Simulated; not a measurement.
Family: metal phthalocyanines. Isolated molecules, 0 K electronic values unless said otherwise. Each species was relaxed from one start; no search for lower structures was made at this level. Multiplicities of some members were assumed. In the def2 sets, heavy atoms carry core potentials.

Calculation: PBE0-D3(BJ)/def2-SVP // PBE-D3(BJ)/def2-SVP. All candidates: neutral, multiplicity 1.

```json
{
 "dipole_moment": "3.18 D",
 "HOMO": "-5.54 eV",
 "LUMO": "-3.23 eV"
}
```

Q: Name which member has these values.
(A) Zn phthalocyanine
(B) Pt phthalocyanine
(C) Mg phthalocyanine
(D) chlorogallium phthalocyanine

A: D, chlorogallium phthalocyanine. The others give Pt phthalocyanine: 0.00 D, -5.51 eV, -2.98 eV; Mg phthalocyanine: 0.00 D, -5.35 eV, -3.02 eV; Zn phthalocyanine: 0.00 D, -5.37 eV, -3.00 eV
